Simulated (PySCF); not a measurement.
Ni(CS)3(CO), C4NiOS3 (singlet state).
Geometry (PBE0-D3(BJ)/def2-SVP, Å), atoms numbered from 1 in this order:
```
atom  x, y, z in Å
Ni1   -0.0209   -0.0503   -0.0098
C2    -0.0320   -0.0512    1.7799
S3     0.0045    0.0015    3.3207
C4     1.6703   -0.0598   -0.5920
S5     3.1384   -0.0092   -1.0619
C6    -0.8532    1.4082   -0.6293
S7    -1.5190    2.7021   -1.1395
C8    -0.8705   -1.5414   -0.6422
O9    -1.3847   -2.4693   -1.0515
```

Computed at PBE0/pcSseg-1 (pcSseg-2 on Ni) (PySCF, non-relativistic), with Q(61Ni) = 0.162 b, Q(33S) = −0.0678 b, Q(17O) = −0.0256 b: Ni1, 61Ni (I = 3/2): χzz = 5.394 MHz, η = 0.065; S3, 33S (I = 3/2): χzz = -0.892 MHz, η = 0.755; S5, 33S (I = 3/2): χzz = -0.887 MHz, η = 0.816; S7, 33S (I = 3/2): χzz = -0.934 MHz, η = 0.717; O9, 17O (I = 5/2): χzz = 2.244 MHz, η = 0.003.

Q: Find the zero-field quadrupole resonance frequencies of 61Ni at Ni1.

A: From ν = (|χ|/2)√(1 + η²/3): ν = 2.699 MHz (nickel bonded to 4 C).

Q: Find the zero-field quadrupole resonance frequencies of 33S at S3.

A: From ν = (|χ|/2)√(1 + η²/3): ν = 0.486 MHz (sulfur bonded to C).

Q: Where would the pure quadrupole (NQR) lines of 33S at S5 fall for the rigid, isolated species?

A: From ν = (|χ|/2)√(1 + η²/3): ν = 0.490 MHz (sulfur bonded to C).

Q: Find the zero-field quadrupole resonance frequencies of 33S at S7.

A: From ν = (|χ|/2)√(1 + η²/3): ν = 0.505 MHz (sulfur bonded to C).

Q: Where would the pure quadrupole (NQR) lines of 17O at O9 fall for the rigid, isolated species?

A: From the eigenvalues of H = χ/[4I(2I − 1)] × [3Iz² − I(I + 1) + η(Ix² − Iy²)], steps between neighbouring levels, labelled as for η = 0: ±1/2↔±3/2 0.337 MHz, ±3/2↔±5/2 0.673 MHz (oxygen bonded to C).

In a crystal, neighbours and librations shift these lines. The small basis limits the accuracy of the gradients. Field gradients at transition-metal nuclei can change strongly with the functional.

Run time: the PBE0/pcSseg-1 Ni:pcSseg-2 NMR shielding run behind this (9 atoms in its input) took 68 s of wall time on one thread of Arm Neoverse V2, with a peak memory of 1.2 GiB. The host was shared with other jobs, which can slow a run.
